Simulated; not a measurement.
Consider the redistribution: `[CH3][Zn][CH2]Cl` + `O[SiH2][SiH2]P` → `[CH3][Zn][PH2]` + `O[SiH2][SiH2]CCl`.

Program: an electronic-structure code. Geometries: PBE0-D4/def2-TZVP. ΔE: electronic, gas phase. CCSD(T)/CBS is the MP2 limit (def2-TZVPP, def2-QZVPP) plus CCSD(T) − MP2 in def2-TZVPP, frozen cores. DFT in def2-TZVPP. B3LYP here is the variant with VWN-RPA as its local correlation; programs differ in this. Scalar relativity is left out up to krypton. Each species was taken in one conformer, which may not be the lowest.

```tsv
level	ΔE (kcal/mol)
B3LYP-D4	-8.3
PBE0	-8.1
B3LYP	-8.3
MP2/def2-TZVPP	-7.9
SCS-MP2/def2-TZVPP	-8.0
CCSD/def2-TZVPP	-8.2
CCSD(T)/def2-TZVPP	-8.0
SCS-MP2/def2-QZVPP	-8.3
```

(1) What does CCSD(T)/CBS give? (Estimate.)

Largest T1 diagnostic among the species: 0.014.

Answers

(1) Computed: -8.5 kcal/mol. The listed levels differ from it by 0.2, 0.4, 0.2, 0.6, 0.5, 0.3, 0.5, 0.2 kcal/mol.

In def2-TZVPP, CCSD(T) changes the Hartree–Fock value by +2.1 kcal/mol (the triples alone add +0.3 kcal/mol) and MP2 by +2.2 kcal/mol.

Wall-clock times of runs on species here (8 to 12 atoms): PBE0-D4/def2-TZVPP single point (4 runs), 1.1 to 5.5 s each on 2 to 4 threads; CCSD(T)/def2-TZVPP single point (2 runs), 28 s to 4.5 min each on 4 threads. They ran on various AMD EPYC and Arm Neoverse processors. The hosts were shared, and the program was a development build.
